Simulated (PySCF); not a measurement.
Intended: CH₃Cl, charge +1, doublet, geometry from GFN2-xTB (a state made from the parent by changing its charge; the spin is typed, not shown lowest), MP2/STO-3G (PySCF).

Here is a job for PySCF.
```python
from pyscf import gto, scf, mp

mol = gto.M(
    atom='''
C    -1.08267077   -0.02114820   -0.03195800
Cl    0.64065512    0.01251415    0.01891069
H    -1.42859924   -0.67442261   -0.85033520
H    -1.48611056   -0.40516877    0.91985068
H    -1.48040265    0.99374007
''',
    basis='sto-3g',
    charge=1,
    spin=1,
    verbose=4,
)

mf = scf.UHF(mol)
mf.kernel()

pt = mp.MP2(mf)
pt.kernel()
print('E(MP2) = %.10f' % pt.e_tot)
mf.analyze()
```

It wrote (shortened):

```
Traceback (most recent call last):
  File "input.py", line 3, in <module>
  File "site-packages/pyscf/gto/mole.py", line 119, in M
  File "site-packages/pyscf/gto/mole.py", line 2558, in build
  File "site-packages/pyscf/gto/mole.py", line 394, in format_atom
  File "site-packages/pyscf/gto/mole.py", line 394, in <listcomp>
  File "site-packages/pyscf/gto/mole.py", line 372, in str2atm
ValueError: Coordinates error in H    -1.48040265    0.99374007
```

Question: Find the mistake and give the fix.

Answer: The z coordinate of atom 5 was lost. The program stops before any SCF cycle: `ValueError: Coordinates error in H    -1.48040265    0.99374007`. Mend: give three coordinates.
```diff
     atom='''
-C    -1.08267077   -0.02114820   -0.03195800
-Cl    0.64065512    0.01251415    0.01891069
-H    -1.42859924   -0.67442261   -0.85033520
-H    -1.48611056   -0.40516877    0.91985068
-H    -1.48040265    0.99374007
+C    -1.082671   -0.021148   -0.031958
+Cl    0.640655    0.012514    0.018911
+H    -1.428599   -0.674423   -0.850335
+H    -1.486111   -0.405169    0.919851
+H    -1.480403    0.993740   -0.199249
 ''',
```
The mended run converges to -493.42102 Eh.
